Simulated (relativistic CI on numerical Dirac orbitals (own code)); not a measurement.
# Radial parameters of Db⁸²⁺

Method of calculation: Dirac-Coulomb-Breit CI, KLI orbitals optimised for each configuration, model QED, unscaled Slater integrals (own radial code, finite nucleus).

Slater integrals F^k, G^k are unscaled and averaged over j, outside the closed core [Ne]; ζ comes from projecting the Hamiltonian with its Breit term on Σ l·s of the shell.

- 3s²3p⁶3d⁵: F^2(3d,3d) = 924860, F^4(3d,3d) = 597340, ζ(3d) = 1.195e+06 cm⁻¹; <r>(3d) = 0.1103, <r^2>(3d) = 0.01409 (bohr units).
- 3s²3p⁵3d⁶: ζ(3p) = 1.0526e+07, F^2(3d,3d) = 924220, F^4(3d,3d) = 596900, F^2(3p,3d) = 808140, G^1(3p,3d) = 861680, G^3(3p,3d) = 572000, ζ(3d) = 1.1896e+06 cm⁻¹; <r>(3p) = 0.1197, <r^2>(3p) = 0.01681, <r>(3d) = 0.1104, <r^2>(3d) = 0.01411 (bohr units).
- 3s²3p⁴3d⁷: F^2(3p,3p) = 789930, ζ(3p) = 1.0526e+07, F^2(3d,3d) = 923550, F^4(3d,3d) = 596450, F^2(3p,3d) = 807860, G^1(3p,3d) = 861770, G^3(3p,3d) = 571950, ζ(3d) = 1.1842e+06 cm⁻¹; <r>(3p) = 0.1197, <r^2>(3p) = 0.01682, <r>(3d) = 0.1104, <r^2>(3d) = 0.01413 (bohr units).

Question: Give the Racah parameters of the d shell in 3s²3p⁶3d⁵.

Answer: B = F²/49 − 5F⁴/441 = 12102 cm⁻¹ and C = 35F⁴/441 = 47408 cm⁻¹.

Averages of the first 10 configurations, taken without configuration mixing, which lowers the lowest level and can move excited configurations by several eV; other configurations of the list can lie among them:

| Configuration | Parity | States | Average energy above the lowest level (eV) |
| --- | --- | --- | --- |
| 3s²3p⁶3d⁵ | even | 252 | 750.0 |
| 3s²3p⁵3d⁶ | odd | 1260 | 2152.3 |
| 3s²3p⁴3d⁷ | even | 1800 | 3567.8 |
| 3s3p⁶3d⁶ | even | 420 | 3870.5 |
| 3p⁶3d⁷ | even | 120 | 7008.9 |
| 3s3p⁵3d⁷ | odd | 1440 | 5270.0 |
| 3s²3p⁶3d⁴4s | even | 420 | 4819.7 |
| 3s²3p⁶3d⁴4p | odd | 1260 | 5480.2 |
| 3s²3p⁴3d⁶4s | even | 6300 | 7610.1 |
| 3s²3p⁵3d⁵4s | odd | 3024 | 6208.3 |

Run time: the calculation behind this took 1.3 s on one thread (processor not recorded).
